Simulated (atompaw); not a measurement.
**Pseudopotential generation for Ni: PAW (atompaw), LDA (PW92), scalar-relativistic.**

```
Element                 : nickel (Ni)
Generator               : atompaw 4.2.0.5
Type                    : PAW
Functional              : LDA (PW92)
Relativity              : scalar-relativistic
Frozen core             : [Ne]
Valence charge          : 18
Reference configuration : 3s2 3p6 3d8 4s0.5 4p0 (charge +1.5)
Partial waves           : 3s (bound): rc 1.00 bohr; 4s (bound): rc 1.45 bohr; 3p (bound): rc 1.35 bohr; 4p (bound, empty): rc 1.45 bohr; 3d (bound): rc 1.45 bohr; 3d channel at -0.6 Ry: rc 1.45 bohr; 4f channel at 0.05 Ry: rc 1.45 bohr; 4f channel at 1 Ry: rc 1.45 bohr
Local potential         : bessel scheme, radius 1.40 bohr
Core correction         : smooth core density matched at 1.05 bohr
Augmentation charge     : sinc compensation charge, radius 1.15 bohr; PAW radius 1.45 bohr; waves and projectors: custom polynom vanderbiltortho
```

All-electron outer shells of the reference configuration (LDA (PW92), scalar-relativistic, ld1.x):

```json
{"shell": "2p", "level (eV)": "-858.29", "outermost node (bohr)": "–", "outermost maximum (bohr)": "0.16"}
{"shell": "3s", "level (eV)": "-124.84", "outermost node (bohr)": "0.30", "outermost maximum (bohr)": "0.64"}
{"shell": "3p", "level (eV)": "-85.61", "outermost node (bohr)": "0.27", "outermost maximum (bohr)": "0.65"}
{"shell": "3d", "level (eV)": "-23.35", "outermost node (bohr)": "–", "outermost maximum (bohr)": "0.63"}
{"shell": "4s", "level (eV)": "-17.64", "outermost node (bohr)": "0.92", "outermost maximum (bohr)": "2.05"}
{"shell": "4p", "level (eV)": "-11.41", "outermost node (bohr)": "0.99", "outermost maximum (bohr)": "2.50"}
```

Results:

- Cutoffs needed: 80 Ry and 120 Ry (the cutoffs (Ry, on a coarse ladder) from which the occupation-weighted sum of valence levels, in a spherical-Bessel basis at the reference potential, stays within 10 and 1 mRy of its value at 400 Ry)
- Ghost test: no extra level below or beside the all-electron valence levels (s, p, d, f tested) (spherical-Bessel basis up to 400 Ry, 20 bohr box)
- Lowest eigenvalue of the overlap operator: 0.66 (s channel)
- Overlap eigenvalues printed by atompaw (projector basis): 0.000685, 0.567, 1.82, 4.6, 69.2, 390, 789, 6.83e+04
- Share of each valence orbital outside the PAW sphere: 3s 2 %, 4s 90 %, 3p 4 %, 4p 95 %, 3d 16 %

Generation and tests took about 4.8 s on one core of a shared server CPU.
